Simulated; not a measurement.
Consider the isomerisation: `C[O][GeH]([Cl])[O][SiH3]` → `[OH][GeH2][CH2][SiH](O)Cl`.

Isolated molecules relaxed with PBE0-D4/def2-TZVP; ΔE leaves out vibrations. CCSD(T)/CBS adds triple-zeta CCSD(T) − MP2 to the extrapolated MP2 energy (def2 sets, frozen cores). Functionals use def2-TZVPP. B3LYP here is the variant with VWN-RPA as its local correlation; programs differ in this. For Ge outer-core shells are correlated without core-valence functions, which leaves a few kJ/mol of doubt a bond. Scalar relativity is left out up to krypton. Each species was taken in one conformer, which may not be the lowest.

```csv
level,ΔE (kJ/mol)
r2SCAN-D4,-87.3
PBE0-D4,-92.0
r2SCAN,-87.4
B3LYP,-72.6
HF/def2-TZVPP,-41.0
MP2/def2-TZVPP,-89.3
SCS-MP2/def2-QZVPP,-77.7
MP2/CBS(def2),-99.2
```

What does CCSD(T)/CBS give? (Estimate.)

The program gave: -89.7 kJ/mol. The listed levels differ from it by 2.4, -2.3, 2.3, 17.1, 48.7, 0.4, 12.0, -9.5 kJ/mol.

Largest T1 diagnostic among the species: 0.012.

In def2-TZVPP, CCSD(T) changes the Hartree–Fock value by −38.8 kJ/mol (the triples alone add −3.0 kJ/mol) and MP2 changes it by −48.3 kJ/mol.

CCSD(T)/CBS has its own doubt, a few kJ/mol and more with outer-core shells, so smaller differences from it don't rank the levels.

Wall-clock times of runs on species here (13 atoms): PBE0-D4/def2-TZVPP single point (2 runs), 4.5 to 6 s each; PBE0-D4/def2-TZVP relaxation (2 runs), 73 to 74 s each. They ran on one NVIDIA H100 GPU, with 2 threads of AMD EPYC 7R13. The hosts and some GPUs were shared with other jobs. The program was a development build.
